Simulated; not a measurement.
Results of a calculation; reference values are marked as such.
Correlation energies from several functionals, in hartree. Species: Yb [Xe] 4f14 6s2; O4+ [He] 2s2; Cu [Ar] 3d10 4s1. Level of theory: non-relativistic Kohn-Sham, PBE, spin-polarised, spherical densities, point nucleus (a radial shooting solver on a logarithmic mesh with Libxc functionals). Every spin shell is full or empty, so the densities are truly spherical. Functionals are evaluated on that one density, not self-consistently.

functional       Yb        O4+       Cu
PW92        -7.1096   -0.30772  -2.5436
VWN5        -7.1392   -0.30914  -2.5558
PBE         -4.1272   -0.10089  -1.3411
PBEsol      -4.6353   -0.12483  -1.5388
LYP         -3.7358   -0.12386  -1.3692
AM05        -6.6764   -0.27003  -2.3404
TPSS        -4.1278   -0.10277  -1.3438
revTPSS     -4.1678   -0.10735  -1.3666
r2SCAN      -4.2156   -0.10319  -1.3720
Tao-Mo      -4.0284  -0.079326  -1.2775

Cost: 3 timed runs behind this took 0.13 to 0.35 s of wall time each, on one thread (processor not recorded).
